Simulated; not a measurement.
All-electron atom: neutral zinc in [Ar] 3d10 4s2.

Method: scalar-relativistic Kohn-Sham, LDA (Slater exchange, Perdew-Wang correlation), spin-polarised, spherical densities, finite nucleus; Fermi nuclear charge, rms radius 3.9283 fm; computed with a radial shooting solver on a logarithmic mesh with Libxc functionals.

Energy parts (eV):
part                       energy
total                  -48798.491
kinetic                 49554.870
electron-nucleus      -117666.601
Hartree                 21184.455
exchange-correlation    -1871.214

Orbitals (lengths in bohr, moments of r in powers of bohr):
| orbital | occ. | eigenvalue (eV) | <r^4> |
|---|---|---|---|
| 1s | 2 | -9507.107 | 0.00002998 |
| 2s | 2 | -1156.163 | 0.006372 |
| 2p | 6 | -1003.453 | 0.004709 |
| 3s | 2 | -128.6257 | 0.4746 |
| 3p | 6 | -83.2636 | 0.6493 |
| 3d | 10 | -10.4247 | 4.031 |
| 4s | 2 | -6.2195 | 118.5 |
| 4p | 0 | -1.2297 | 952.9 |

The highest occupied level is 4s at -6.219 eV. The density falls to 0.001 e/bohr^3 at r = 4.17 bohr. Summed over all electrons, <r^2> = 32.69 bohr^2, which gives a Langevin (diamagnetic) susceptibility term of -25.9 x 10^-6 cm^3/mol. The electron density at the nucleus is 2.521e+04 e/bohr^3 (large components only).

Cost: the run behind this took 6.2 s of wall time on one thread (processor not recorded).
